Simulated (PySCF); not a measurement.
C2H5ClO2Si. Atoms are numbered in the order given.

```xyz
11

C     -2.0810    -0.0281     0.1584
C     -0.8220     0.2507    -0.1879
Cl    -0.4162     1.8223    -0.9059
Si     0.6627    -0.8916     0.0156
O      1.8909     0.0194     0.6648
O      0.2781    -2.1469     1.0267
H     -2.9072     0.6753     0.0200
H     -2.2997    -1.0046     0.6006
H      1.0313    -1.5130    -1.2745
H      1.8150     0.9707     0.5124
H      0.2229    -1.9412     1.9680
```

Geometry: B3LYP-D3(BJ)/def2-SVP. This is a generated structure with no PubChem entry under its InChIKey; it may be hypothetical. Other conformers were not sampled.

Level of theory: PBE/def2-TZVP (PySCF).

ESP charges are fitted to the potential on shells at 1.4 to 2.0 van der Waals radii. Atomic charges (e):

```
atom  ESP fit  Mulliken  meta-Löwdin
----  -------  --------  -----------
C1      -0.29     -0.29        -0.25
C2      -0.18     -0.01        -0.24
Cl3     -0.07     -0.13        -0.07
Si4      0.69      0.52         1.15
O5      -0.61     -0.47        -0.73
O6      -0.60     -0.49        -0.72
H7       0.18      0.14         0.14
H8       0.15      0.14         0.14
H9      -0.07     -0.04        -0.12
H10      0.38      0.31         0.35
H11      0.41      0.32         0.35
```

Q: Give the Mayer and Wiberg (Löwdin basis) orders of the bonds. (The exact figures need the calculation; the answer reports its results.)

A: 
```csv
bond,Mayer,Wiberg
C1–C2,1.86,2.17
C2–Cl3,0.98,1.61
C2–Si4,0.89,1.03
Si4–O5,1.23,1.68
Si4–O6,1.25,1.68
C1–H7,0.93,0.88
C1–H8,0.93,0.87
Si4–H9,0.92,0.89
O5–H10,0.87,1.01
O6–H11,0.88,1.01
```
